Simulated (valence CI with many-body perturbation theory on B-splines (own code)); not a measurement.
**Level structure of Cf⁸⁵⁺**

Calculated by configuration interaction combined with many-body perturbation theory (CI+MBPT): three valence electrons over a frozen Dirac-Fock core [Ne], a basis of 11 s, 11 p, 9 d, 7 f, 5 g, 2 h, 1 i functions for each j, with the one-electron correlation potential Σ1 (screened to all orders), the two-electron term Σ2, the three-electron term Σ3, Breit, model QED; selected single and double excitations, second order for the rest (own B-spline code, finite nucleus).

No measured spectrum was set against this ion. As an estimate, large intervals hold to a few tenths of a per cent, small ones and those within an open d or f shell to about a per cent.

Levels 1 to 45 of 70, with energies above the lowest level, (3s^2 3p1/2) J=1/2. "Leading %" is the weight of the configuration and term that name the level; weights of strongly mixed levels are sums over their largest components and can fall short. In the jj column 3d3/2^4 stands for four electrons in 3d with j = 3/2.

```
No.  Configuration  Term    J  E (eV)  Leading %                Leading jj   Second component
  1         3s2 3p   2P°  1/2     0.0        100        3s^2 3p1/2 (100 %)                   
  2         3s 3p2    4P  1/2   271.5         47        3s 3p1/2^2 (100 %)     32 % 3s 3p2 2S
  3         3s2 3p   2P°  3/2  1459.9         99         3s^2 3p3/2 (99 %)                   
  4         3s 3p2    4P  3/2  1684.3         86     3s 3p1/2 3p3/2 (98 %)     11 % 3s 3p2 2D
  5         3s 3p2    2D  5/2  1711.5         65     3s 3p1/2 3p3/2 (99 %)     35 % 3s 3p2 4P
  6         3s 3p2    2D  3/2  1733.5         36     3s 3p1/2 3p3/2 (67 %)     32 % 3s2 3d 2D
  7         3s 3p2    2P  1/2  1755.1         68    3s 3p1/2 3p3/2 (100 %)     32 % 3s 3p2 4P
  8         3s2 3d    2D  3/2  1803.8         66         3s^2 3d3/2 (66 %)     21 % 3s 3p2 2D
  9       3s 3p 3d   4F°  3/2  1982.3         64     3s 3p1/2 3d3/2 (90 %)  13 % 3s 3p 3d 2D°
 10            3p3   2P°  3/2  2011.2         31      3p1/2^2 3p3/2 (63 %)       18 % 3p3 2D°
 11       3s 3p 3d   4F°  5/2  2012.0         37    3s 3p1/2 3d3/2 (100 %)  37 % 3s 3p 3d 2F°
 12       3s 3p 3d   4D°  1/2  2053.4         53    3s 3p1/2 3d3/2 (100 %)  41 % 3s 3p 3d 2P°
 13       3s 3p 3d   4D°  3/2  2072.7         23     3s 3p1/2 3d3/2 (73 %)  21 % 3s 3p 3d 2P°
 14         3s2 3d    2D  5/2  2081.0         99         3s^2 3d5/2 (99 %)                   
 15         3p2 3d    2D  3/2  2309.5         43      3p1/2^2 3d3/2 (99 %)     32 % 3p2 3d 4F
 16       3s 3p 3d   4P°  5/2  2310.8         38    3s 3p1/2 3d5/2 (100 %)  32 % 3s 3p 3d 4D°
 17       3s 3p 3d   2F°  7/2  2333.7         41    3s 3p1/2 3d5/2 (100 %)  36 % 3s 3p 3d 4F°
 18       3s 3p 3d   2F°  5/2  2348.3         50    3s 3p1/2 3d5/2 (100 %)  24 % 3s 3p 3d 2D°
 19       3s 3p 3d   2P°  3/2  2352.4         39     3s 3p1/2 3d5/2 (98 %)  31 % 3s 3p 3d 2D°
 20         3p2 3d    2D  5/2  2632.9         37      3p1/2^2 3d5/2 (99 %)     18 % 3p2 3d 4D
 21         3s 3p2    4P  5/2  3159.7         65        3s 3p3/2^2 (100 %)     35 % 3s 3p2 2D
 22         3s 3p2    2S  1/2  3214.4         67         3s 3p3/2^2 (99 %)     20 % 3s 3p2 4P
 23         3s 3p2    2P  3/2  3224.7         58         3s 3p3/2^2 (99 %)     32 % 3s 3p2 2D
 24            3p3   2D°  5/2  3441.4         46     3s 3p3/2 3d3/2 (54 %)  21 % 3s 3p 3d 4D°
 25            3p3   4S°  3/2  3456.4         39      3p1/2 3p3/2^2 (71 %)       32 % 3p3 2D°
 26       3s 3p 3d   4P°  1/2  3472.6         74     3s 3p3/2 3d3/2 (88 %)       12 % 3p3 2P°
 27       3s 3p 3d   4D°  3/2  3475.3         36     3s 3p3/2 3d3/2 (79 %)  22 % 3s 3p 3d 4P°
 28       3s 3p 3d   2F°  7/2  3483.2         47     3s 3p3/2 3d3/2 (99 %)  42 % 3s 3p 3d 4F°
 29            3p3   2P°  1/2  3483.8         62      3p1/2 3p3/2^2 (62 %)  17 % 3s 3p 3d 2P°
 30            3p3   2D°  5/2  3489.4         34     3s 3p3/2 3d3/2 (65 %)  23 % 3s 3p 3d 4F°
 31       3s 3p 3d   2D°  3/2  3528.9         55     3s 3p3/2 3d3/2 (91 %)  16 % 3s 3p 3d 4P°
 32       3s 3p 3d   2F°  5/2  3544.1         50     3s 3p3/2 3d3/2 (81 %)       18 % 3p3 2D°
 33       3s 3p 3d   2P°  1/2  3556.5         51     3s 3p3/2 3d3/2 (74 %)       25 % 3p3 2P°
 34         3p2 3d    2F  5/2  3726.7         44  3p1/2 3p3/2 3d3/2 (87 %)     33 % 3p2 3d 4F
 35         3p2 3d    4F  3/2  3740.2         41  3p1/2 3p3/2 3d3/2 (97 %)     25 % 3p2 3d 4D
 36       3s 3p 3d   4F°  9/2  3741.3        100    3s 3p3/2 3d5/2 (100 %)                   
 37         3p2 3d    4D  1/2  3745.1         80  3p1/2 3p3/2 3d3/2 (99 %)     16 % 3p2 3d 2P
 38         3p2 3d    2G  7/2  3752.5         57  3p1/2 3p3/2 3d3/2 (99 %)     25 % 3p2 3d 2F
 39       3s 3p 3d   2D°  5/2  3772.8         44     3s 3p3/2 3d5/2 (99 %)  39 % 3s 3p 3d 4P°
 40         3s 3d2    4F  3/2  3778.9         33         3s 3d3/2^2 (50 %)     17 % 3p2 3d 2D
 41       3s 3p 3d   4D°  7/2  3783.2         48     3s 3p3/2 3d5/2 (99 %)  41 % 3s 3p 3d 2F°
 42         3p2 3d    2D  5/2  3783.2         25  3p1/2 3p3/2 3d3/2 (75 %)     24 % 3p2 3d 4F
 43         3p2 3d    2P  1/2  3789.2         26  3p1/2 3p3/2 3d3/2 (74 %)     26 % 3p2 3d 4P
 44       3s 3p 3d   2D°  3/2  3790.6         45     3s 3p3/2 3d5/2 (98 %)  35 % 3s 3p 3d 2P°
 45         3s 3d2    4F  3/2  3812.8         38  3p1/2 3p3/2 3d3/2 (52 %)     23 % 3p2 3d 2D
```

The ionisation energy to 3s2 1S_0 of the next ion comes out as 13659 eV (NIST: 13660 ± 220 eV (theoretical)). All 70 levels together are meant to be complete up to 4258.9 eV.

Cost: the calculation behind this took 94 s on one thread of Arm Neoverse V1. The host was shared with other jobs.
